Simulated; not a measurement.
The gradient vanishes at this geometry of FH3OSi2.

```xyz
7

Si    -1.0000    -0.0551    -0.0411
Si     1.3658     0.0799     0.0545
O      2.1794     1.3175    -0.3071
F     -1.6159     1.3365    -0.5384
H     -1.5325    -0.3635     1.3064
H     -1.3964    -1.1232    -0.9879
H      1.9996    -1.1922     0.5134
```
Charge 0, spin multiplicity 1.

### Question
Minimum or saddle, according to B3LYP (VWN5)/def2-TZVP, restricted?

### Answer
Minimum. Harmonic wavenumbers (cm⁻¹): 47, 109, 281, 362, 383, 561, 729, 828, 853, 897, 949, 1213 (the lowest ones). Another start of this set ends 45.4 kcal/mol lower at this level (bonds 1 F–Si, 3 H–Si, 2 O–Si; C1).
